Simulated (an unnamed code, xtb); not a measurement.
One start, two levels: C3H11Si2, drawn as C[SiH2][C](C)[SiH3].

```xyz
16

C      0.0051     1.9328    -1.4454
C      1.0233    -1.3598     1.3082
Si    -1.6033    -0.4858     0.8476
C      0.2416    -0.1519     0.8038
Si     0.7698     0.3062    -0.9377
H     -1.0979     1.8284    -1.4949
H      0.2709     2.7135    -0.7035
H      0.3908     2.2245    -2.4436
H      2.1102    -1.1323     1.3093
H      0.8385    -2.2482     0.6662
H      0.7222    -1.5960     2.3507
H     -1.9278    -1.5775    -0.0827
H     -1.9970    -0.8729     2.2103
H     -2.3398     0.7268     0.4623
H      0.3598    -0.7493    -1.8759
H      2.2333     0.4416    -0.9747
```
Charge 0, spin multiplicity 2.

With GFN2-xTB (xtb 6.7.1) the first stationary point (very flat minimum (lowest mode 20 cm⁻¹; its symmetry is not resolved)) lies 11.1 kcal/mol below the start; the intended bonds are there; point group C1.

Problem. What does PBE-D3(BJ)/def2-TZVP, unrestricted in the unnamed code give from the same start?

Solution. The same connectivity: the first stationary point (minimum) lies 11.0 kcal/mol below the start; the intended bonds are there; point group C1.
Bonds (Å): C1–Si5 1.878, C1–H6 1.099, C1–H7 1.099, C1–H8 1.100, C2–C4 1.504, C2–H9 1.102, C2–H10 1.107, C2–H11 1.104, Si3–C4 1.855, Si3–H12 1.503, Si3–H13 1.502, Si3–H14 1.495, C4–Si5 1.859, Si5–H15 1.505 (the first ones only); angles (°): Si5–C1–H6 111.3, Si5–C1–H7 111.2, Si5–C1–H8 110.0, H6–C1–H7 108.0, H6–C1–H8 108.1, H7–C1–H8 108.1, C4–C2–H9 113.1, C4–C2–H10 110.4, C4–C2–H11 112.4, H9–C2–H10 106.7, H9–C2–H11 108.0, H10–C2–H11 105.8, C4–Si3–H12 110.8, C4–Si3–H13 110.1 (the first ones only). GFN2-xTB: This xTB method has no spin polarisation; the multiplicity only sets the occupations.
PBE-D3(BJ): Another start of this set ends 17.6 kcal/mol lower at this level (C[SiH]C[SiH2]C; C1).
PBE-D3(BJ): <S²> = 0.75. Bonds are judged by distance (1.2 times the sum of covalent radii, 1.32 for bridging hydrogen, 1.5 where pieces are held stiffly; atoms across a flat four-ring of two O, N, S or halogen bridges, and doubly bridged s-block atoms, are not joined).
